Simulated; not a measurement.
Consider the isomerisation: `CSC(O)[SiH3]` → `CO[SiH2]SC`.

Program: an electronic-structure code. Geometries: PBE0-D4/def2-TZVP. ΔE: electronic, gas phase. CCSD(T)/CBS adds triple-zeta CCSD(T) − MP2 to the extrapolated MP2 energy (def2 sets, frozen cores). Functionals use def2-TZVPP. Each species was taken in one conformer, which may not be the lowest.

CCSD(T)/CBS gives -209.8 kJ/mol.

Task: Another level gave -210.2 kJ/mol. Which?
A. PBE0-D4/def2-TZVPP
B. r2SCAN-D4/def2-TZVPP
C. SCS-MP2/def2-TZVPP
D. PBE-D4/def2-TZVPP

Result: B. r2SCAN-D4 -210.2, SCS-MP2/def2-TZVPP -215.1, PBE0-D4 -204.1, PBE-D4 -195.4 kJ/mol.

Largest T1 diagnostic among the species: 0.012.

In def2-TZVPP, CCSD(T) changes the Hartree–Fock value by +24.3 kJ/mol (the triples alone add +3.8 kJ/mol) and MP2 changes it by +19.7 kJ/mol. From PBE to PBE0 (25 % exact exchange), in def2-TZVPP and without D4, ΔE moves by −8.4 kJ/mol.

CCSD(T)/CBS has its own doubt, a few kJ/mol and more with outer-core shells, so smaller differences from it don't rank the levels.

Wall time of a run on species here: PBE0-D4/def2-TZVP vibrational analysis, 2.5 min. It ran on one NVIDIA H100 GPU, with 2 threads of AMD EPYC 7R13. Shared host and GPU; development build.
